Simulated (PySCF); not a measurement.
## Electron correlation in Rn⁷⁵⁺ (radon, charge +75)

[Ne] 3s1, 2S determinant. Calculation: PySCF 2.14, in an uncontracted even-tempered set (16 s from 25 bohr⁻², ratio 2.5; 10 p from 33 bohr⁻², ratio 2.5; 4 d from 120 bohr⁻², ratio 2.7; 4 f from 180 bohr⁻², ratio 2.7); no relativity, point nucleus. Frozen: 1s2; 9 electrons correlated; the 17 highest virtual orbitals of each spin left out.

| level | correlation energy (mhartree) |
| --- | --- |
| CCSD | -321.64 |
| (T) | -0.03 |
| CCSD(T) | -321.67 |

Diagnostics: T1 = 2.6e-05, D1 = 0.0001, largest double amplitude 0.001.

**Question.** Is a single reference adequate?

**Answer.** Yes, within this model without spin-orbit coupling: T1 lies below 0.03 and no double amplitude reaches 0.07.

At this charge a non-relativistic calculation is a model, useful for the Z dependence of the correlation energy.
